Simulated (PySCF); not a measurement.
Several orderings of computed values.

Species are written as SMILES; each is one conformer at its optimised geometry, gas phase, non-relativistic unless stated. Electronic properties by PySCF.

Dipoles, sizes and rotational constants follow the conformer. The torsions of the flexible species, by atom-mapped SMILES:
- `[SiH3:1][CH2:2][O:3][CH2:4][O:5][SiH3:6]`: Si1–C2–O3–C4 175°, C2–O3–C4–O5 -67°, O3–C4–O5–Si6 178°
- `[OH:1][CH2:2][CH2:3][SiH2:4][O:5][SiH3:6]`: O1–C2–C3–Si4 40°, C2–C3–Si4–O5 163°, H–O1–C2–C3 -175°
- `[CH3:1][SiH2:2][O:3][Si@H:4]([CH3:5])[OH:6]`: C1–Si2–O3–Si4 168°, Si2–O3–Si4–C5 -14°, H–O6–Si4–O3 -42°
- `[N:1]#[C:2][SiH2:3][CH2:4][C@H:5]([F:6])[SiH3:7]`: C2–Si3–C4–C5 -62°, Si3–C4–C5–F6 -57°
- `[CH3:1][O:2][CH2:3][SiH2:4][SiH2:5][OH:6]`: C1–O2–C3–Si4 180°, O2–C3–Si4–Si5 42°, C3–Si4–Si5–O6 -45°, H–O6–Si5–Si4 28°
- `[F:1][CH2:2][C@H:3]1[CH2:4][S:5]1`: F1–C2–C3–C4 86°
- `[O:1]=[C:2]([F:3])[c:4]1[cH:5][c:6]([Cl:7])[cH:8][o:9]1`: O1–C2–C4–C5 180°
- `[CH3:1][SiH2:2][O:3][CH2:4][O:5][SiH3:6]`: C1–Si2–O3–C4 62°, Si2–O3–C4–O5 -68°, O3–C4–O5–Si6 -63°
- `[CH3:1][CH:2]([O:3][SiH3:4])[O:5][SiH3:6]`: C1–C2–O3–Si4 -62°, C1–C2–O5–Si6 -175°

The conformers of `CN1C=CN(C)[PH2+]1` aren't listed.

Task: Rank by static isotropic polarisability, lowest first (CAM-B3LYP/def2-SVPD at GFN2-xTB geometries).
A. `COC[SiH2][SiH2]O`
B. `C[SiH2]O[Si@H](C)O`
C. `OCC[SiH2]O[SiH3]`
D. `N1(C=CN(C)[PH2+]1)C`
E. `[SiH3]COCO[SiH3]`
F. `N#C[SiH2]C[C@H](F)[SiH3]`

Result: D (76.6 au), B (80.9 au), C (83.2 au), E (87.2 au), A (89.0 au), F (92.1 au).

Task: Rank by smallest rotational constant, highest first (GFN2-xTB).
A. `C[SiH2]O[Si@H](C)O`
B. `FC[C@H]1CS1`
C. `O=C(F)C1=CC(Cl)=CO1`
D. `COC[SiH2][SiH2]O`

Result: B (2.027 GHz), D (1.067 GHz), A (0.984 GHz), C (0.611 GHz).

Task: Rank by lowest triplet excitation (Tamm–Dancoff), highest first (TDA CAM-B3LYP/def2-SVPD at GFN2-xTB geometries).
A. `[SiH3]O[SiH2]CCO`
B. `CN1C=CN(C)[PH2+]1`
C. `C[SiH2]O[Si@H](C)O`
D. `N#C[SiH2]C[C@H](F)[SiH3]`
E. `C[SiH2]OCO[SiH3]`
F. `COC[SiH2][SiH2]O`

Result: C (7.40 eV), E (7.17 eV), A (6.65 eV), D (6.01 eV), F (5.78 eV), B (3.54 eV).

Task: By how much do the two ends of that ranking differ?

Result: By 3.86 eV, between `C[SiH2]O[Si@H](C)O` and `CN1C=CN(C)[PH2+]1`.

Task: Rank by lowest singlet excitation, highest first (TDDFT CAM-B3LYP/def2-SVPD at GFN2-xTB geometries).
A. `[SiH3][C@H](C[SiH2]C#N)F`
B. `O(C[SiH2][SiH2]O)C`
C. `OCC[SiH2]O[SiH3]`
D. `C[SiH2]OCO[SiH3]`
E. `CN1C=CN(C)[PH2+]1`
F. `C[SiH2]O[Si@H](C)O`

Result: F (7.64 eV), D (7.52 eV), A (7.19 eV), C (6.94 eV), B (6.45 eV), E (3.74 eV).

Task: Rank by HOMO–LUMO gap, highest first (CAM-B3LYP/def2-SVPD at GFN2-xTB geometries).
A. `C[SiH2]OCO[SiH3]`
B. `C[SiH2]O[Si@H](C)O`
C. `CN1C=CN(C)[PH2+]1`
D. `COC[SiH2][SiH2]O`
E. `OCC[SiH2]O[SiH3]`
F. `O(C(O[SiH3])C)[SiH3]`

Result: A (10.80 eV), F (10.63 eV), B (10.50 eV), E (10.16 eV), D (9.80 eV), C (7.21 eV).

Task: Rank by HOMO energy, lowest first (CAM-B3LYP/def2-SVPD at GFN2-xTB geometries).
A. `C[SiH2]OCO[SiH3]`
B. `[PH2+]1N(C)C=CN1C`
C. `C([SiH2]O[SiH3])CO`
D. `C[SiH2]O[Si@H](C)O`

Result: B (-11.66 eV), A (-9.76 eV), D (-9.57 eV), C (-9.23 eV).

Time and hardware: 10 timed runs behind this (inputs of 10 to 17 atoms) took 13 to 90 s of wall time each (median 61 s), on one thread of various Arm Neoverse and Intel Xeon processors (where recorded). Some hosts were shared with other jobs.
